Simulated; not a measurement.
Isolated molecules relaxed with PBE0-D4/def2-TZVP; ΔE leaves out vibrations. CBS: MP2 limit from def2 TZ/QZ plus the TZ coupled-cluster correction, frozen cores. Functionals use def2-TZVPP. B3LYP here is the variant with VWN-RPA as its local correlation; programs differ in this. One conformer a species, not always the lowest.

`CC(C)NB(F)Cl` + `CCO` → `CCOB(F)Cl` + `CC(C)N`  (ligand exchange at a B–N bond)

```
             level  ΔE (kJ/mol)  difference from CCSD(T)/CBS
            PBE-D4         -8.6                          3.9
         r2SCAN-D4        -13.5                         -1.0
           PBE0-D4         -8.8                          3.7
          B3LYP-D4        -12.0                          0.5
           ωB97X-V        -12.6                         -0.1
               PBE         -9.3                          3.2
             B3LYP        -12.9                         -0.4
SCS-MP2/def2-TZVPP        -13.5                         -1.0
    MP2/def2-QZVPP        -12.2                          0.3
    CCSD/CBS(def2)        -12.8                         -0.3
       CCSD(T)/CBS        -12.5                            0
```

Largest T1 diagnostic among the species: 0.011.

In def2-TZVPP, CCSD(T) changes the Hartree–Fock value by +5.2 kJ/mol (the triples alone add +0.3 kJ/mol) and MP2 changes it by +6.2 kJ/mol.

CCSD(T)/CBS has its own doubt, a few kJ/mol and more with outer-core shells, so smaller differences from it don't rank the levels.

Wall-clock times of runs on species here (9 to 15 atoms): PBE0-D4/def2-TZVPP single point (4 runs), 2.2 to 2.8 s each on 2 to 4 threads, plus one NVIDIA H100 GPU for one of the runs; PBE0-D4/def2-TZVP vibrational analysis (3 runs), 63 s to 2.6 min each on 2 to 4 threads. They ran on various AMD EPYC and Arm Neoverse processors (where recorded). Some hosts and some GPUs were shared with other jobs. The program was a development build.
